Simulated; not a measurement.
Neutral indium, 49 electrons, occupied as [Kr] 4d9 5s2 5p1 5d1 (not the ground configuration). Calculated with a radial shooting solver on a logarithmic mesh with Libxc functionals: Dirac Kohn-Sham, exchange-only PBE, spin-unpolarised, spherical densities, point nucleus; open shells fill j = l - 1/2 first.

Normalised radial functions P(r) = r R(r) (large component), r in bohr:

```
   r/bohr * 4d5/2, o 5s1/2, + 5d3/2 (the largest magnitude, 1.01, reaches the edge; | marks zero, & curves that meet)
 0.003863                             &o
 0.006343                             & o
  0.01042                             & o
   0.0171                             & o
  0.02831                             &o
   0.0465                            o+ *
  0.07635                         o   +    *
   0.1254                           o |+        *
   0.2059                             |+   o        *
   0.3408                             +   o *
   0.5597              *      o      +|
   0.9191  *                      o + |
    1.509           *                 +              o
    2.478                       *     |   +             o
    4.103                            *|      &
    6.737                             *o      +
    11.06                             &      +
    18.17                             &  +
    29.83                             &+
```

4d5/2: eigenvalue -26.747 eV, 1 radial node at r = 0.403 bohr, <r> = 1.15 bohr, 90 % of the charge inside 1.79 bohr. 5s1/2: eigenvalue -12.937 eV, 4 radial nodes at r = 0.0372, 0.148, 0.400, 1.01 bohr, <r> = 2.39 bohr, 90 % of the charge inside 3.53 bohr. 5d3/2: eigenvalue -0.430 eV, 2 radial nodes at r = 0.393, 1.51 bohr, <r> = 9.47 bohr, 90 % of the charge inside 15.8 bohr.

The run behind this took 0.14 s of wall time on one thread (processor not recorded).
